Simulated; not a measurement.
Coupled-cluster diagnostics for CoC₄.

Geometry of the doublet (r2SCAN-D4/def2-SVP):

```xyz
5

Co    0.452    0.062    1.042
C    -0.878   -1.350    0.612
C     0.094    0.512   -0.855
C    -0.628   -0.576   -0.402
C     0.960    1.352   -0.398
```

Correlated methods freeze 9 core orbitals; core or outer-core shells of Co are correlated, in sets that lack core-valence functions. Another isomer (doublet) lies 0.17 eV lower at PBE0-D4/def2-TZVP.

Geometry of the charge 0 quartet (r2SCAN-D4/def2-SVP):

Cartesian coordinates in Å:
```
Co 1.1338 -0.1807 0.0638
C 0.3074 0.7675 -1.5309
C -0.7482 -0.2091 0.5804
C -0.5782 0.4202 -0.6550
C -0.1149 -0.7980 1.5418
```

Geometry of the charge 0 sextet (r2SCAN-D4/def2-SVP):

```xyz
5

Co   -1.1021    0.5530    0.1264
C     0.3610    1.2352   -1.0645
C     0.4689   -0.8097    0.3612
C     0.8493    0.1483   -0.5124
C    -0.5770   -1.1268    1.0893
```

Q: Estimate the CCSD(T) correlation energy, the shares of MP2 and (T), T1 and the reference's ⟨S²⟩ for: charge 0, doublet, own geometry in def2-TZVPP; charge 0, quartet, own geometry in def2-TZVPP; charge 0, sextet, own geometry in def2-TZVPP; and the rough time on 4 threads of Arm Neoverse N1 on a shared host.

A: 
```json
{"state": "charge 0, doublet, own geometry", "basis": "def2-TZVPP", "correlation (eV)": "-35.054", "MP2 share (%)": "89.8", "(T) share (%)": "6.1", "T1": "0.089", "⟨S²⟩ (pure)": "2.82 (0.75)", "wall time": "17 min", "remarks": "flagged by the program, large T1, spin-contaminated"}
{"state": "charge 0, quartet, own geometry", "basis": "def2-TZVPP", "correlation (eV)": "-33.967", "MP2 share (%)": "91.3", "(T) share (%)": "5.5", "T1": "0.078", "⟨S²⟩ (pure)": "4.72 (3.75)", "wall time": "9.7 min", "remarks": "large T1, spin-contaminated"}
{"state": "charge 0, sextet, own geometry", "basis": "def2-TZVPP", "correlation (eV)": "-33.264", "MP2 share (%)": "91.6", "(T) share (%)": "5.6", "T1": "0.075", "⟨S²⟩ (pure)": "9.41 (8.75)", "wall time": "16 min", "remarks": "large T1, spin-contaminated"}
```
Customary marks for T1 are 0.02 (closed shells), 0.045 (open shells) and about 0.05 (3d metals). T1 exceeds 0.02 in 3 of 3 rows and 0.045 in 3; the higher it lies, the less the single-reference result can be trusted.
